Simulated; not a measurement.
Gas-phase electronic energies from the program, PBE0-D4/def2-TZVP geometries. CBS: MP2 limit from def2 TZ/QZ plus the TZ coupled-cluster correction, frozen cores. DFT in def2-TZVPP. Each species was taken in one conformer, which may not be the lowest.

Consider the cleavage of the Si–Si bond: `C=C[Si](O)(O)[SiH3]` + `OC(F)F` → `FC(F)O[SiH3]` + `C=C[SiH](O)O`.

```tsv
level	ΔE (kJ/mol)	difference from CCSD(T)/CBS
PBE-D4	-60.5	28.3
r2SCAN-D4	-81.2	7.6
ωB97X-V	-85.9	2.9
PBE	-63.4	25.4
PBE0	-71.2	17.6
HF/def2-TZVPP	-113.9	-25.1
MP2/def2-TZVPP	-95.2	-6.4
SCS-MP2/def2-TZVPP	-100.1	-11.3
CCSD/def2-TZVPP	-91.9	-3.1
CCSD(T)/def2-TZVPP	-88.1	0.7
HF/def2-QZVPP	-116.1	-27.3
MP2/def2-QZVPP	-96.4	-7.6
SCS-MP2/def2-QZVPP	-101.0	-12.2
HF/CBS(def2)	-116.4	-27.6
MP2/CBS(def2)	-95.9	-7.1
CCSD/CBS(def2)	-92.7	-3.9
CCSD(T)/CBS	-88.8	0
```

Largest T1 diagnostic among the species: 0.013.

The D4 term adds +4.6 kJ/mol with B3LYP and +2.9 kJ/mol with PBE0; it sums over pairs of atoms, weighted by their polarisabilities, and B3LYP, whose exchange is more repulsive, gets the larger term. From PBE to PBE0 (25 % exact exchange), in def2-TZVPP and without D4, ΔE moves by −7.8 kJ/mol. In def2-TZVPP, CCSD(T) changes the Hartree–Fock value by +25.8 kJ/mol (the triples alone add +3.8 kJ/mol) and MP2 changes it by +18.7 kJ/mol.

B3LYP here is the variant with VWN-RPA as its local correlation; programs differ in this.

CCSD(T)/CBS has its own doubt, a few kJ/mol and more with outer-core shells, so smaller differences from it don't rank the levels.

Wall times of runs on species here (6 to 14 atoms): PBE0-D4/def2-TZVPP single point (4 runs), 1.4 to 4.9 s each on 2 to 4 threads, plus one NVIDIA H100 GPU for one of the runs; PBE0-D4/def2-TZVP vibrational analysis (3 runs), 39 s to 3.5 min each on 2 to 4 threads. They ran on various AMD EPYC, Arm Neoverse and Intel Xeon processors (where recorded). Some hosts and some GPUs were shared with other jobs. The program was a development build.
